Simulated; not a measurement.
Computed with an electronic-structure code on PBE0-D4/def2-TZVP structures; ΔE is electronic, products minus reactants. CCSD(T)/CBS adds triple-zeta CCSD(T) − MP2 to the extrapolated MP2 energy (def2 sets, frozen cores). Functionals use def2-TZVPP. B3LYP here is the variant with VWN-RPA as its local correlation; programs differ in this. Each species was taken in one conformer, which may not be the lowest.

Consider the formal exchange of groups at a B–C bond: `BC(=C)O[SiH2]F` + `[CH2]1[NH][AlH]1` → `[BH2][Al]1[CH2][NH]1` + `C=CO[SiH2]F`.

`BC(=C)O[SiH2]F`:

Z-matrix (Å, degrees):
```
Si
O 1 1.640
F 1 1.589 2 104.5
H 1 1.479 2 111.5 3 116.4
H 1 1.479 2 111.5 3 -116.4
C 2 1.369 1 126.9 3 -180.0
C 6 1.342 2 118.1 1 -180.0
B 6 1.536 2 121.9 1 0.0
H 7 1.081 6 119.2 2 -180.0
H 7 1.085 6 122.0 2 0.0
H 8 1.192 6 119.3 2 180.0
H 8 1.199 6 120.8 2 -0.0
```

`[CH2]1[NH][AlH]1`:

```xyz
7

C    -0.219   -0.191    0.795
N    -0.549   -0.241   -0.674
Al    0.958    0.571   -0.514
H    -0.894    0.414    1.407
H    -0.032   -1.158    1.267
H    -1.395   -0.676   -0.999
H     2.131    1.281   -1.282
```

`[BH2][Al]1[CH2][NH]1`:

Z-matrix (Å, degrees):
```
C
Al 1 1.941
N 1 1.486 2 58.9
H 1 1.093 2 122.0 3 103.1
H 1 1.093 2 121.9 3 -103.3
B 2 2.105 1 164.9 3 178.3
H 3 1.005 1 121.9 2 -176.8
H 6 1.196 2 121.6 1 -84.1
H 6 1.196 2 121.8 1 93.3
```

`C=CO[SiH2]F`:

```xyz
10

C     0.934    1.667    0.878
C     0.129    0.655    0.605
O     0.129    0.029   -0.603
Si   -0.647   -1.360   -0.982
F     0.196   -2.618   -0.490
H     1.644    2.036    0.148
H     0.887    2.139    1.849
H    -0.589    0.274    1.329
H    -0.732   -1.405   -2.451
H    -1.951   -1.418   -0.282
```

```tsv
level	ΔE (eV)
B3LYP	0.40
HF/def2-TZVPP	0.39
```

What does CCSD(T)/CBS give? (Estimate.)

The program gave: +0.45 eV. The listed levels differ from it by -0.05, -0.06 eV.

Largest T1 diagnostic among the species: 0.016.

The D4 term adds +0.07 eV with B3LYP and +0.03 eV with PBE0; it sums over pairs of atoms, weighted by their polarisabilities, and B3LYP, whose exchange is more repulsive, gets the larger term. In def2-TZVPP, CCSD(T) changes the Hartree–Fock value by +0.04 eV (the triples alone add +0.03 eV) and MP2 changes it by +0.11 eV. From PBE to PBE0 (25 % exact exchange), in def2-TZVPP and without D4, ΔE moves by +0.03 eV.

CCSD(T)/CBS has its own doubt, a few kJ/mol and more with outer-core shells, so smaller differences from it don't rank the levels.

Wall times of runs on species here (7 to 12 atoms): PBE0-D4/def2-TZVPP single point (4 runs), 1.4 to 3.1 s each on 2 to 4 threads; PBE0-D4/def2-TZVP relaxation (4 runs), 12 to 74 s each on 2 to 4 threads; PBE0-D4/def2-TZVP vibrational analysis (2 runs), 42 s to 2.1 min each on 2 threads; CCSD(T)/def2-TZVPP single point (4 runs), 11 s to 3.8 min each on 2 to 4 threads. They ran on Arm Neoverse V1 or Arm Neoverse V2. The hosts were shared with other jobs. The program was a development build.
